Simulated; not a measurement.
Rn44+, 42 electrons, occupied as [Kr] 4d5 5p1 (not the ground configuration). Method: scalar-relativistic Kohn-Sham, r2SCAN, spin-polarised, spherical densities, finite nucleus; open shells are filled with parallel spins first (spin-orbit coupling, left out, can overturn this in heavy ions); meta-GGA in the generalised Kohn-Sham scheme; Fermi nuclear charge, rms radius 5.6915 fm; computed with a radial shooting solver on a logarithmic mesh with Libxc functionals.

Unscreened Slater integrals over Kohn-Sham orbitals (cm^-1). They are taken over the spin-up orbitals. Empty in this configuration: 4f.

\begin{tabular}{lr}
integral & value \\ \hline
F0(5p,5p) & 326770 \\
F2(5p,5p) & 172880 \\
F0(5p,4d) & 391540 \\
F2(5p,4d) & 142970 \\
G1(5p,4d) & 39591 \\
G3(5p,4d) & 41048 \\
F0(5p,4p) & 391350 \\
F2(5p,4p) & 143450 \\
G0(5p,4p) & 31176 \\
G2(5p,4p) & 40503 \\
F0(5p,4s) & 394670 \\
G1(5p,4s) & 40489 \\
F0(5p,4f) & 397120 \\
F2(5p,4f) & 136610 \\
G2(5p,4f) & 37123 \\
G4(5p,4f) & 36735 \\
F0(4d,4d) & 574730 \\
F2(4d,4d) & 292930 \\
F4(4d,4d) & 199810 \\
F0(4d,4p) & 572980 \\
F2(4d,4p) & 293330 \\
G1(4d,4p) & 363840 \\
G3(4d,4p) & 233630 \\
F0(4d,4s) & 584600 \\
G2(4d,4s) & 291710 \\
F0(4d,4f) & 592250 \\
F2(4d,4f) & 295670 \\
F4(4d,4f) & 192250 \\
G1(4d,4f) & 294600 \\
G3(4d,4f) & 206730 \\
G5(4d,4f) & 153020 \\
F0(4p,4p) & 572940 \\
F2(4p,4p) & 298120 \\
F0(4p,4s) & 584190 \\
G1(4p,4s) & 393130 \\
F0(4p,4f) & 591100 \\
F2(4p,4f) & 298360 \\
G2(4p,4f) & 230620 \\
G4(4p,4f) & 171360 \\
F0(4s,4s) & 596680 \\
F0(4s,4f) & 605460 \\
G3(4s,4f) & 210820 \\
F0(4f,4f) & 625090 \\
F2(4f,4f) & 338110 \\
F4(4f,4f) & 222580 \\
F6(4f,4f) & 163510 \\
\end{tabular}

Derived for the open shells (J is the average intra-shell exchange parameter used in DFT+U). 4d: Racah B = F2/49 - 5 F4/441 = 3713 cm^-1, C = 35 F4/441 = 15860 cm^-1, C/B = 4.27, F4/F2 = 0.682, J = (F2 + F4)/14 = 35200 cm^-1. 5p: J = F2/5 = 34580 cm^-1.

Time and hardware: the run behind this needed 0.18 s of wall time on one thread (processor not recorded).
